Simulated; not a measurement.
Basis sets compared for NbCp2(NCO)2 (C12H10N2NbO2). Charge 0, multiplicity 2. Geometry PBE-D4/def2-SVP. The program on 2 threads of AMD EPYC 7R13 on a shared host and a share (18 GiB) of an NVIDIA H100 80GB HBM3; times are rough, and most runs start from earlier orbitals.

```xyz
27

Nb   -0.055   -0.023   -0.019
C     0.859    1.818    1.208
C    -0.293    1.362    1.923
C    -1.439    1.654    1.111
C    -0.995    2.276   -0.084
C     0.427    2.363   -0.049
H     1.889    1.796    1.581
H    -0.308    0.904    2.919
H    -2.476    1.394    1.349
H    -1.632    2.566   -0.926
H     1.068    2.792   -0.830
C     2.322   -0.369   -0.076
C     1.802   -0.714   -1.361
C     0.988   -1.886   -1.189
C     1.017   -2.252    0.184
C     1.818   -1.309    0.887
H     3.021    0.450    0.128
H     2.001   -0.201   -2.309
H     0.409   -2.386   -1.972
H     0.450   -3.074    0.637
H     2.024   -1.313    1.964
N    -1.549   -1.191    0.757
C    -2.511   -1.862    1.059
O    -3.446   -2.527    1.389
N    -1.115   -0.001   -1.771
C    -1.806   -0.096   -2.761
O    -2.470   -0.169   -3.751
```

In the def2 sets Nb takes a core potential; there is no spin–orbit coupling. Single mean-field runs in def2-TZVP are fitted with def2-universal-jkfit.

Binding counts from free atoms (Nb sextet, C triplet, H doublet, N quartet, O triplet) in the same basis, without a counterpoise term.

| level | functions | energy (Eh) | HOMO (eV) | LUMO (eV) | binding per atom (eV) | wall time |
| --- | --- | --- | --- | --- | --- | --- |
| PBE-D4/def2-SVP | 305 | -779.0430 | -3.86 | -3.17 | 5.50 | 8 s |
| PBE0-D4/def2-SVP | 305 | -779.0278 | -5.12 | -2.35 | 5.33 | 6.5 s |

**Question.** Estimate the rows for PBE-D4/def2-TZVP (with forces), PBE0-D4/def2-TZVP (with forces).

**Answer.** 
| level | functions | energy (Eh) | HOMO (eV) | LUMO (eV) | binding per atom (eV) | wall time |
| --- | --- | --- | --- | --- | --- | --- |
| PBE-D4/def2-TZVP (with forces) | 596 | -779.8476 | -3.99 | -3.28 | 5.42 | 12 s |
| PBE0-D4/def2-TZVP (with forces) | 596 | -779.8297 | -5.19 | -2.40 | 5.25 | 15 s |
